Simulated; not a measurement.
The same path of CH₅B₂Cl (9 atoms, charge 0, multiplicity 1) was run twice with different band settings. The coordinate that changes most is the dihedral H5–B1–B2–Cl4.

Method: RKS B3LYP-D4/def2-SVP.

Relaxed end points:

```xyz
9
Properties=species:S:1:pos:R:3
B -0.416 1.439 -0.653
B -0.083 -0.177 -0.395
C 0.360 -0.939 0.896
Cl -0.231 -1.088 -1.932
H -1.544 1.871 -0.589
H 0.444 2.225 -0.979
H 0.041 -1.993 0.910
H 1.469 -0.942 0.896
H 0.048 -0.443 1.829
```

```xyz
9
Properties=species:S:1:pos:R:3
B -0.399 1.442 -0.659
B -0.090 -0.177 -0.390
C 0.353 -0.940 0.899
Cl -0.266 -1.092 -1.922
H 0.473 2.210 -0.997
H -1.520 1.892 -0.594
H 0.040 -1.997 0.910
H 1.461 -0.937 0.902
H 0.037 -0.449 1.833
```

Common settings: movable images 9; climbing image yes; spring 5.0 eV/Å²; optimiser quadratic models (default); start path IDPP; end points relaxed.

| run | force threshold | iteration limit |
| --- | --- | --- |
| 1 | 0.05 eV/Å | 44 |
| 2 | 0.2 eV/Å | 60 |

Task: What does each run give, and how far can it be trusted?

Result: Run 1: converged after 17 iterations, highest image 0.344 eV above the first end. A vibrational analysis at the climbing image gives one clearly imaginary mode, 287i cm⁻¹: a first-order saddle point.
Run 2: converged after 5 iterations, highest image 0.353 eV above the first end. The threshold of 0.2 eV/Å is loose, so the images may lie well off the minimum-energy path. The order of the stationary point at the top wasn't checked.

Wall-clock times: B3LYP-D4/def2-SVP relaxation (2 runs, 9 atoms), 48 to 59 s each; B3LYP-D4/def2-SVP vibrational analysis, 95 s; B3LYP-D4/def2-SVP path search (2 runs, 9 atoms), 2.4 to 5.9 min each. They ran on one thread of Arm Neoverse V2. Each time covers all that its run computed. The hosts were shared with other jobs. The program was a development build.
